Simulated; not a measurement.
**Molecular dynamics of BClFH$_{2}$N**

input.yaml

```yaml
crystal:
  periodic: [false, false, false]
  atoms:
    - { symbol: B, position_ang: [0.075597, 0.043381, -0.010924] }
    - { symbol: Cl, position_ang: [-0.03977, -0.616719, 1.649346] }
    - { symbol: "N", position_ang: [1.283538, 0.006234, -0.721369] }
    - { symbol: H, position_ang: [2.14175, -0.38936, -0.340457] }
    - { symbol: H, position_ang: [1.366369, 0.379086, -1.668231] }
    - { symbol: F, position_ang: [-1.025684, 0.577378, -0.563365] }
basis:
  gaussian: { orbitals: def2-SVP }
hamiltonian:
  xc: blyp
  dispersion: d4
md:
  timestep: 4.0
  n_steps: 40
  ensemble: nvt_langevin
  temperature: 300.0
  initial_velocities: maxwell_boltzmann
  seed: 864428
  friction: 0.05
```

Run as:

```bash
$ dft run input.yaml --threads 1 --pin off --max-ram 2048MiB --backend cpu --events-out ev --progress --plain --runs-dir out
```

It starts from a relaxed structure.

Output, in part (step lines, the closing report, with atoms numbered from 0):

```
md step     0: t =     0.00 fs  T =   250.0 K  F+E_penalty+E_count = -17433.86359664 eV  E_kin = 0.193890 eV  (26 SCF iters)
md step    33: t =   132.00 fs  T =   398.5 K  F+E_penalty+E_count = -17414.46789202 eV  E_kin = 0.309093 eV  (318 SCF iters)
md step    34: t =   136.00 fs  T =   284.2 K  F+E_penalty+E_count = -17414.47610311 eV  E_kin = 0.220434 eV  (234 SCF iters)
md step    35: t =   140.00 fs  T =   247.1 K  F+E_penalty+E_count = -17414.48888207 eV  E_kin = 0.191659 eV  (323 SCF iters)
md step    36: t =   144.00 fs  T =   252.5 K  F+E_penalty+E_count = -17414.49443008 eV  E_kin = 0.195839 eV  (197 SCF iters)
md step    37: t =   148.00 fs  T =   306.5 K  F+E_penalty+E_count = -17414.50209204 eV  E_kin = 0.237725 eV  (271 SCF iters)
md step    38: t =   152.00 fs  T =   254.1 K  F+E_penalty+E_count = -17414.50566427 eV  E_kin = 0.197094 eV  (315 SCF iters)
md step    39: t =   156.00 fs  T =   252.0 K  F+E_penalty+E_count = -17414.48451282 eV  E_kin = 0.195459 eV  (222 SCF iters)
[... lines left out ...]
md step    40: t =   160.00 fs  T =   207.5 K  F+E_penalty+E_count = -17414.41956303 eV  E_kin = 0.160900 eV  (636 SCF iters)
Total energy: -17414.42029232 eV, -639.9681418247 hartree
Atom 0 at    -0.206639     0.356769     0.421205 Å, force    -1.334587    -1.048363    -0.542743 eV/Å
Atom 1 at     0.012526    -0.809763     1.764166 Å, force    -0.039281     0.744316    -0.741729 eV/Å
Atom 2 at     0.162042    -1.882487    16.939901 Å, force    -0.000003     0.000049    -0.000479 eV/Å
Atom 3 at    17.846859    23.642584  -229.900679 Å, force    -0.000000     0.000000     0.000000 eV/Å
Atom 4 at     6.584328     1.522241   -25.743445 Å, force    -0.000026    -0.000006     0.000116 eV/Å
Atom 5 at    -1.146568     0.234180    -0.537758 Å, force     1.373897     0.304004     1.284835 eV/Å
Dipole moment:    -1.135940    -1.036398    10.427290 e Å
```

The steps, from the saved trajectory:

| time (fs) | T (K) | potential energy less start (eV) |
| --- | --- | --- |
| 0 | 250 | 0.000 |
| 4 | 1099 | 0.432 |
| 8 | 1596 | 4.225 |
| 12 | 437 | 5.435 |
| 16 | 23423 | 7.799 |
| 20 | 75257 | 7.615 |
| 24 | 2520521 | 50.767 |
| 28 | 6513744 | 18.041 |
| 32 | 4350633 | 19.260 |
| 36 | 2918957 | 19.403 |
| 40 | 1949926 | 19.430 |
| 44 | 1302753 | 19.497 |
| 48 | 880300 | 19.491 |
| 52 | 593542 | 19.449 |
| 56 | 398637 | 19.461 |
| 60 | 267591 | 19.434 |
| 64 | 177822 | 19.392 |
| 68 | 119962 | 19.422 |
| 72 | 80471 | 19.375 |
| 76 | 53299 | 19.357 |
| 80 | 35593 | 19.420 |
| 84 | 24760 | 19.414 |
| 88 | 17032 | 19.372 |
| 92 | 11282 | 19.378 |
| 96 | 6441 | 19.375 |
| 100 | 4843 | 19.358 |
| 104 | 4045 | 19.355 |
| 108 | 2817 | 19.364 |
| 112 | 2042 | 19.411 |
| 116 | 1265 | 19.422 |
| 120 | 749 | 19.387 |
| 124 | 522 | 19.400 |
| 128 | 434 | 19.409 |
| 132 | 399 | 19.396 |
| 136 | 284 | 19.387 |
| 140 | 247 | 19.375 |
| 144 | 253 | 19.369 |
| 148 | 307 | 19.362 |
| 152 | 254 | 19.358 |
| 156 | 252 | 19.379 |
| 160 | 207 | 19.444 |

All steps were run. The temperature shot up to 6.5e+06 K, far beyond the bath's, so the integration failed: the time step of 4 fs is too long for the fastest motions that this run met, and the later frames carry no physical meaning.

Parted: B1–N3 1.40 → 16.67 Å, N3–H4 1.02 → 248.79 Å, N3–H5 1.02 → 43.30 Å. It ends as BClF + H + H + N. Pairs count as bonded within 1.25 times the sum of covalent radii (0.12 Å more for H–H).

Last frame:

```xyz
6
Properties=species:S:1:pos:R:3
B -0.207 0.357 0.421
Cl 0.013 -0.810 1.764
N 0.162 -1.883 16.940
H 17.847 23.643 -229.901
H 6.584 1.522 -25.743
F -1.147 0.234 -0.538
```

The run took 3.3 min on 1 thread of Intel(R) Xeon(R) 6975P-C (Granite Rapids), with other jobs on the host, peak memory 0.14 GiB.
